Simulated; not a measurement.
Reactions of AlH₅SeSi, SMILES `[AlH2][Se][SiH3]`.

Program: an electronic-structure code. Geometries: PBE0-D4/def2-TZVP. ΔE: electronic, gas phase. CCSD(T)/CBS is the MP2 limit (def2-TZVPP, def2-QZVPP) plus CCSD(T) − MP2 in def2-TZVPP, frozen cores. This one scheme is used for every species. Double bonds are as drawn, so ΔE can hold a change between cis and trans. DFT in def2-TZVPP. For Ga, Ge, Sc, Se outer-core shells are correlated without core-valence functions, which leaves a few kJ/mol of doubt a bond. Scalar relativity is left out up to krypton. One conformer a species, not always the lowest.

```json
{"reaction": "`[AlH2][Se][SiH3]` + `BF` → `F[BH][AlH2]` + `[SiH3][SeH]`", "CCSD(T)/CBS(def2) (kJ/mol)": "?"}
{"reaction": "`[AlH2][Se][SiH3]` + GeH₄ → `[SiH3][Se][GeH3]` + `[AlH3]`", "CCSD(T)/CBS(def2) (kJ/mol)": "76"}
{"reaction": "`[AlH2][Se][SiH3]` + `C[O][Sc]([OH])[Cl]` → `C[O][Sc]([Cl])[O][SiH3]` + `[AlH2][SeH]`", "CCSD(T)/CBS(def2) (kJ/mol)": "-47"}
{"reaction": "`[AlH2][Se][SiH3]` + `C[SiH2]BN` → `C[SiH2]B[NH][AlH2]` + `[SiH3][SeH]`", "CCSD(T)/CBS(def2) (kJ/mol)": "?"}
{"reaction": "`[AlH2][Se][SiH3]` + `CCC(C)CO` → `CC[Se][SiH3]` + `C[CH]([AlH2])CO`", "CCSD(T)/CBS(def2) (kJ/mol)": "164"}
{"reaction": "`[AlH2][Se][SiH3]` + `C/C=C/N` → `C/C=C\\[NH][AlH2]` + `[SiH3][SeH]`", "CCSD(T)/CBS(def2) (kJ/mol)": "29"}
{"reaction": "`[AlH2][Se][SiH3]` + `[SiH3][GaH][Cl]` → `[SiH3][Se][GaH][Cl]` + `[AlH2][SiH3]`", "CCSD(T)/CBS(def2) (kJ/mol)": "38"}
{"reaction": "`[AlH2][Se][SiH3]` + `CCCN` → `NCC[CH2][AlH2]` + `[SiH3][SeH]`", "CCSD(T)/CBS(def2) (kJ/mol)": "151"}
{"reaction": "`[AlH2][Se][SiH3]` + `C[Se][GeH3]` → `C[Se][Se][SiH3]` + `[AlH2][GeH3]`", "CCSD(T)/CBS(def2) (kJ/mol)": "?"}
{"reaction": "`[AlH2][Se][SiH3]` + `CCN` → `CC[NH][AlH2]` + `[SiH3][SeH]`", "CCSD(T)/CBS(def2) (kJ/mol)": "35"}
```

**Question.** Fill in the missing values. (An estimate is asked.)

**Answer.** The program gave: `[AlH2][Se][SiH3]` + `BF` → `F[BH][AlH2]` + `[SiH3][SeH]`: +180.3 kJ/mol; `[AlH2][Se][SiH3]` + `C[SiH2]BN` → `C[SiH2]B[NH][AlH2]` + `[SiH3][SeH]`: +63.1 kJ/mol; `[AlH2][Se][SiH3]` + `C[Se][GeH3]` → `C[Se][Se][SiH3]` + `[AlH2][GeH3]`: +145.3 kJ/mol.

Largest T1 diagnostic: 0.015, for `C[O][Sc]([OH])[Cl]`.

Wall times of runs on species here (4 to 18 atoms): PBE0-D4/def2-TZVPP single point (27 runs), 0.3 to 13 s each on 2 to 4 threads, plus one NVIDIA H100 GPU for 2 of the runs; MP2/def2-QZVPP single point (22 runs), 6 to 47 s each on 2 to 4 threads, plus one NVIDIA H100 GPU for 3 of the runs; PBE0-D4/def2-TZVP relaxation (27 runs), 1.1 to 78 s each on 2 to 4 threads, plus one NVIDIA H100 GPU for 3 of the runs; PBE0-D4/def2-TZVP vibrational analysis (22 runs), 2.1 s to 3.7 min each on 2 to 4 threads, plus one NVIDIA H100 GPU for 2 of the runs. They ran on various AMD EPYC, Arm Neoverse and Intel Xeon processors (where recorded). Some hosts and some GPUs were shared with other jobs. The program was a development build.
